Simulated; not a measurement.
Results of a calculation; reference values are marked as such.
Rf+, 103 electrons, occupied as [Rn] 5f14 6d1 7s2. Level of theory: Dirac Kohn-Sham, PBE, spin-unpolarised, spherical densities, point nucleus; open shells are shared between the two j in proportion to 2j + 1 (a radial shooting solver on a logarithmic mesh with Libxc functionals).

Normalised radial functions P(r) = r R(r) (large component), r in bohr:

```
   r/bohr * 6p1/2, o 6p3/2, + 5f7/2 (the largest magnitude, 1.09, reaches the edge; | marks zero, & curves that meet)
 0.000662                             &
0.0009116                             &*
 0.001245                             &*
 0.001701                             &*
 0.002343                             &*
 0.003201                             & *
 0.004373                             +o*
 0.005974                             +o *
 0.008228                             + o *
  0.01124                             + o *
  0.01536                             +  o *
  0.02115                             +   o*
  0.02889                             +   &
  0.03947                             |& o
  0.05435                         *   o +
  0.07425                      *  o   |   +
   0.1014                       o*    |       +
   0.1386                           o |  *        +
   0.1908                             |     o   *    +
   0.2607                             |   *   o  +
   0.3562                   *      o +|
   0.4905            +   *o           |
   0.6701  +                     o    |   *
   0.9155   +                         |            o         *
    1.261           +                 |                      o *
    1.722                   +         |               *   o
    2.353                         +   |     *    o
    3.215                            +|*  o
    4.427                             &o
    6.048                             &
    8.262                             &
```

6p1/2: eigenvalue -57.820 eV, 4 radial nodes at r = 0.0418, 0.126, 0.289, 0.635 bohr, <r> = 1.26 bohr, 90 % of the charge inside 1.81 bohr. 6p3/2: eigenvalue -37.227 eV, 4 radial nodes at r = 0.0534, 0.149, 0.335, 0.736 bohr, <r> = 1.53 bohr, 90 % of the charge inside 2.22 bohr. 5f7/2: eigenvalue -24.137 eV, 1 radial node at r = 0.347 bohr, <r> = 0.958 bohr, 90 % of the charge inside 1.51 bohr.

The calculation behind this needed 0.19 s of wall time on one thread (processor not recorded).
